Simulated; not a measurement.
All-electron atom: Db III in [Rn] 5f14 6d2 7s1.

Method: Dirac Kohn-Sham, BLYP, spin-unpolarised, spherical densities, finite nucleus; open shells fill j = l - 1/2 first; Fermi nuclear charge, rms radius 5.96 fm (estimated from 0.836 A^(1/3) + 0.57 fm); computed with a radial shooting solver on a logarithmic mesh with Libxc functionals.

Energy parts (eV):
part                       energy
total                 -1080835.26
kinetic                1445633.84
electron-nucleus      -2901811.02
Hartree                 392166.16
exchange-correlation    -16824.23

Orbitals (lengths in bohr, moments of r in powers of bohr):
| orbital | occ. | eigenvalue (eV) | <r^2> | <r^4> |
|---|---|---|---|---|
| 1s1/2 | 2 | -161103.7 | 0.0001759 | 9.345e-08 |
| 2s1/2 | 2 | -31755.25 | 0.002528 | 0.00001173 |
| 2p1/2 | 2 | -30836.04 | 0.001673 | 6.342e-06 |
| 2p3/2 | 4 | -23262.94 | 0.002824 | 0.00001575 |
| 3s1/2 | 2 | -8354.696 | 0.01652 | 0.0004182 |
| 3p1/2 | 2 | -7916.517 | 0.01457 | 0.0003432 |
| 3p3/2 | 4 | -6112.787 | 0.02056 | 0.0006624 |
| 3d3/2 | 4 | -5425.221 | 0.01516 | 0.0004047 |
| 3d5/2 | 6 | -5093.228 | 0.01671 | 0.0004821 |
| 4s1/2 | 2 | -2301.860 | 0.07478 | 0.007999 |
| 4p1/2 | 2 | -2093.028 | 0.07317 | 0.007838 |
| 4p3/2 | 4 | -1592.812 | 0.09803 | 0.01391 |
| 4d3/2 | 4 | -1265.244 | 0.09432 | 0.01356 |
| 4d5/2 | 6 | -1179.332 | 0.1017 | 0.01568 |
| 4f5/2 | 6 | -747.8719 | 0.08960 | 0.01373 |
| 4f7/2 | 8 | -723.3373 | 0.09291 | 0.01470 |
| 5s1/2 | 2 | -563.9619 | 0.2982 | 0.1239 |
| 5p1/2 | 2 | -474.5497 | 0.3138 | 0.1394 |
| 5p3/2 | 4 | -339.1933 | 0.4205 | 0.2508 |
| 5d3/2 | 4 | -208.6541 | 0.4942 | 0.3636 |
| 5d5/2 | 6 | -188.9368 | 0.5361 | 0.4290 |
| 5f5/2 | 6 | -41.6546 | 0.9397 | 1.682 |
| 5f7/2 | 8 | -38.3172 | 0.9992 | 1.931 |
| 6s1/2 | 2 | -99.9376 | 1.384 | 2.741 |
| 6p1/2 | 2 | -71.5108 | 1.669 | 4.108 |
| 6p3/2 | 4 | -48.7369 | 2.465 | 9.090 |
| 6d3/2 | 2 | -19.2000 | 5.161 | 44.87 |
| 6d5/2 | 0 | -17.7414 | 5.820 | 56.92 |
| 7s1/2 | 1 | -20.4882 | 8.642 | 108.2 |

The highest occupied level is 6d3/2 at -19.200 eV. For comparison, the ionisation energy in NIST's Atomic Spectra Database is 23 eV (theoretical). In exact Kohn-Sham theory the highest level is minus the ionisation energy, but local and semilocal functionals leave it too shallow, through self-interaction and a potential that decays too fast; potentials with the right tail come closer. The density falls to 0.001 e/bohr^3 at r = 4.10 bohr.

Beside tabulated values, note that spin-unpolarised runs miss the spin-polarisation part of the exchange energy of open shells.

Time and hardware: the calculation behind this took 0.23 s of wall time on one thread (processor not recorded).
